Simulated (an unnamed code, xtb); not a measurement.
One start relaxed at several levels (xtb for GFN2-xTB, else the unnamed code in def2-TZVP with def2 ECPs; correlated levels with the program's default frozen cores; the unnamed code runs restricted): [SnH3]+ (intended: SMILES [SnH3+]), all coordinates scaled by 0.88.

```xyz
4

Sn     0.0010    -0.0025     0.0009
H      0.7743     1.2445     0.4119
H     -1.4519    -0.1783     0.4487
H      0.6765    -1.0639    -0.8614
```
Charge +1, spin multiplicity 1.

Bonds are judged by distance (1.2 times the sum of covalent radii, 1.32 for bridging hydrogen, 1.5 where pieces are held stiffly; atoms across a flat four-ring of two O, N, S or halogen bridges, and doubly bridged s-block atoms, are not joined).

```csv
level,first stationary point,lowering from it (kcal/mol),final structure,point group,Sn–H bonds (Å),lowest mode (cm⁻¹),"rough cost (core-s, shared machine)"
GFN2-xTB,minimum,0.0,same bonds,D3h,1.734,519,-
HF,minimum,0.0,same bonds,D3h,1.678,715,30
MP2,minimum,0.0,same bonds,D3h,1.668,701,50
CCSD(T),minimum,0.0,same bonds,D3h,[?],[?],200
```

Q: Estimate the withheld CCSD(T) entries.

A: 
- CCSD(T), Sn–H bonds (Å): 1.680
- CCSD(T), lowest mode (cm⁻¹): 675

CCSD(T): Frozen orbitals beyond the core potentials: 4.
